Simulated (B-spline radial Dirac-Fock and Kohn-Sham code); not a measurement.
These are calculated numbers from a radial B-spline solver; the model is one-electron (LDA, Dirac) transition rates at Dirac-Fock energies. Free neutral atoms.

Q: Order these holes by fluorescence yield, smallest first.
A. La M4 (3d3/2)
B. Re L3 (2p3/2)
C. Po M4 (3d3/2)
D. Re M5 (3d5/2)
E. Eu K (1s)

A: A (0.000596), D (0.0202), C (0.0335), B (0.270), E (0.933).
